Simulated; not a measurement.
**Ligand exchange: C5H12 + GeH3(SH) → C4H10S + GeH3(CH3)**

Gas-phase species: C5H12 (pentane) `CCCCC`, singlet; GeH3(SH), singlet; C4H10S (1-butanethiol) `CCCCS`, singlet; GeH3(CH3) (methyl germane), singlet. The partners trade CH3 for SH: C–CH3 and Ge–SH bonds give way to C–SH and Ge–CH3.

Shapes, held fixed at every level: PBE0-D4/def2-TZVP. Flexible molecules stand in one conformer, not always the lowest. Programs: an electronic-structure code. Electronic energies: no zero-point or thermal term.

Question: Estimate ΔE of this reaction.

Answer: The highest level, CCSD(T)/def2-TZVPP, gives ΔE = +58.4 kJ/mol; the levels span +57.9 to +61.6. The column of differences is taken from that level and isn't an error. No measured value is set beside it here. Relativity is left out for Ge. Outer-core shells of Ge are correlated, in sets that cover them unevenly.

```tsv
level	kind	ΔE (kJ/mol)	less CCSD(T)/def2-TZVPP
PBE-D4/def2-TZVPP	GGA	+59.1	+0.7
r2SCAN-D4/def2-TZVPP	meta-GGA	+60.8	+2.4
B3LYP-D4/def2-TZVPP	global hybrid	+60.9	+2.5
PBE0-D4/def2-TZVPP	global hybrid	+61.6	+3.2
wB97M-V/def2-TZVPP	range-separated hybrid	+59.8	+1.4
wB97X-V/def2-TZVPP	range-separated hybrid	+60.0	+1.6
MP2/def2-TZVPP	perturbation theory	+57.9	-0.5
CCSD(T)/def2-TZVPP	coupled cluster or CI	+58.4	0.0
```

Time and hardware: 31 timed runs behind this (inputs of 6 to 17 atoms) needed 1.5 s to 18 min of wall time each (median 6.5 s), on 2 to 4 threads of AMD EPYC 7R13 or Arm Neoverse V1 (where recorded), plus one NVIDIA H100 GPU for 7 of the runs. Some hosts and some GPUs were shared with other jobs. The program was a development build.
